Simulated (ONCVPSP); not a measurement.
Configuration tests for Am (Z = 95) (ONCV)

Am, optimised norm-conserving Vanderbilt (ONCV), made with ONCVPSP 4.0.1 (PBE, scalar-relativistic). Core [Xe] 4f14 5d10, reference 5f7 6s2 6p6 6d1 7s1. Waves: 6s+7s: rc 2.10 bohr, ncon 4, nbas 8, qcut 5.7 1/bohr, 3 projectors, debl 0.6 Ha; 6p: rc 2.30 bohr, ncon 5, nbas 8, qcut 7 1/bohr, 2 projectors, debl 1.6 Ha; 6d: rc 3.25 bohr, ncon 4, nbas 7, qcut 2.7 1/bohr, 2 projectors, debl 3.3 Ha; 5f: rc 1.25 bohr, ncon 4, nbas 9, qcut 10.2 1/bohr, 3 projectors, debl 0.8 Ha. Local part: polynomial inside 0.95 bohr (lpopt 5, dvloc0 0 Ha). Core correction: none.

Energies are relative to the spin-unpolarised reference configuration 5f7 6s2 6p6 6d1 7s1; without spin polarisation the order of configurations can differ from experiment. Not all tests gave a result: 1 of 4 tests not solved or not reliable.

```tsv
valence configuration	charge	ΔE all-electron (eV)	error AE − PS (meV)
5f7 6s2 6p6 6d0 7s2	0	-2.718	+3.5
5f7 6s2 6p6 6d0 7s1	+1	3.675	-1.9
5f6 6s2 6p6 6d1 7s2	0	-0.069	+26
```

Note: ghosts flagged at negative energy: s at -445.7 eV, p at -204.3 eV, d at -264.9 eV; GHOST(+) flagged for s at 324.6 eV. A true bound ghost makes a file unfit for plane-wave use.

Timing: the ONCVPSP run behind this took 9.9 s of wall time on one thread (processor not recorded).
